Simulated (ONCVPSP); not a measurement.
# LDA (Perdew-Zunger) ONCV dataset for Ra (Z = 88), scalar-relativistic all-electron reference.

radium, optimised norm-conserving Vanderbilt (ONCV), made with ONCVPSP 4.0.1 (LDA (Perdew-Zunger), scalar-relativistic). Core [Xe] 4f14 5d10, reference 6s2 6p6 6d1 7s1. Waves: 6s+7s: rc 2.70 bohr, ncon 4, nbas 7, qcut 4.3 1/bohr, 2 projectors; 6p: rc 3.05 bohr, ncon 4, nbas 8, qcut 4.2 1/bohr, 2 projectors, debl 1.8 Ha; 6d: rc 4.00 bohr, ncon 5, nbas 10, qcut 2.8 1/bohr, 2 projectors, debl 3.1 Ha. Local part: polynomial inside 2.35 bohr (lpopt 5, dvloc0 4 Ha). Core correction: Teter function, fcfact 6, rcfact 1.25.

**Question.** Estimate the cutoffs (Ha) at which the residual kinetic energy of the hardest occupied pseudo-wave falls to 1 and 0.1 mHa per electron.

**Answer.** 6.5 Ha and 8.0 Ha.

**Question.** Does the potential have ghost states?

**Answer.** No bound ghost flagged; no localised positive-energy state flagged.

Its largest configuration-test error is +1.3 meV (6s2 6p6 6d0 7s1). 1 of 4 tests not solved or not reliable.

Timing: the ONCVPSP run behind this took 4.5 s of wall time on one thread (processor not recorded).
